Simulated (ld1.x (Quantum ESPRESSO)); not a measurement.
## Sr (Z = 38) PAW: all-electron and pseudo phase curves

```json
{
 "Element": "strontium (Sr)",
 "Generator": "ld1.x (Quantum ESPRESSO) 7.5",
 "Type": "PAW",
 "Functional": "PBE",
 "Relativity": "scalar-relativistic",
 "Frozen core": "[Ar] 3d10",
 "Valence charge": "10",
 "Reference configuration": "4s2 4p6 4d0 5s1 5p0 (charge +1)",
 "Partial waves": "4s (bound): rcut 2.00, rcutus 2.65 bohr; 5s (bound): rcut 2.00, rcutus 2.65 bohr; 4p (bound): rcut 2.10, rcutus 2.90 bohr; 5p (bound, empty): rcut 2.10, rcutus 2.90 bohr; 4d (bound, empty): rcut 2.15, rcutus 2.60 bohr; 4d channel at 4.7 Ry: rcut 2.15, rcutus 2.60 bohr",
 "Local potential": "all-electron potential smoothed inside 2.10 bohr (lloc = -1)",
 "Core correction": "Bessel-smoothed model core inside 1.80 bohr",
 "Augmentation charge": "BESSEL, radius 1.40 bohr"
}
```

The phase is arctan(r·u′/u) with u = r·R(r), unwrapped; energies in Ry, scanned from -5 to 5 Ry. A pole is an energy at which the radial function vanishes at the test radius. The pseudo phase is shifted by a multiple of π to meet the all-electron one at the reference energy, and phase errors are pseudo minus all-electron; the curves can meet again beyond the range given. Levels narrower than the energy grid can be missing from the lists of poles.

Q: For each channel, where are the poles, and over which energies does the pseudopotential scatter like the atom?

A:

| channel | radius (bohr) | reference energy (Ry) | poles, all-electron | poles, pseudo | unbroken range about the reference energy with phases within 0.05 rad | phase error 1 Ry above the reference energy (rad) |
| --- | --- | --- | --- | --- | --- | --- |
| s | 3.14 | -0.61 | -3.44, 1.52 | -3.44, 1.56 | below 3.4 | +0.002 |
| p | 3.14 | -0.40 | -2.04, 2.48 | -2.02, -1.75, 1.79 | -1.4 to 0.0 | -0.179 |
| d | 3.14 | -0.50 | 0.05, 4.29 | 0.04, 4.28 | below 1.4 | -0.006 |

The ghost test of this file was not conclusive. Its overlap operator is not positive definite in a basis up to 400 Ry (lowest eigenvalue p -0.83), so the file is unfit for use: the generalised eigenproblem breaks down once the basis is large enough, and its test numbers describe a broken file.

Phases in the d channel:

```
E (Ry)  all-electron  pseudo
 -5.00         1.420   1.420
 -4.48         1.410   1.410
 -3.96         1.398   1.398
 -3.44         1.383   1.383
 -2.92         1.363   1.363
 -2.40         1.334   1.333
 -1.88         1.287   1.286
 -1.36         1.191   1.189
 -0.84         0.807   0.805
 -0.32        -1.248  -1.249
  0.20        -1.632  -1.636
  0.72        -1.791  -1.800
  1.24        -2.020  -2.048
  1.76        -2.882  -3.021
  2.28        -4.191  -4.230
  2.80        -4.496  -4.505
  3.32        -4.609  -4.612
  3.84        -4.673  -4.673
  4.36        -4.718  -4.718
  4.88        -4.759  -4.759
```

Run time: the run behind this took 2 s of wall time on one thread (processor not recorded).
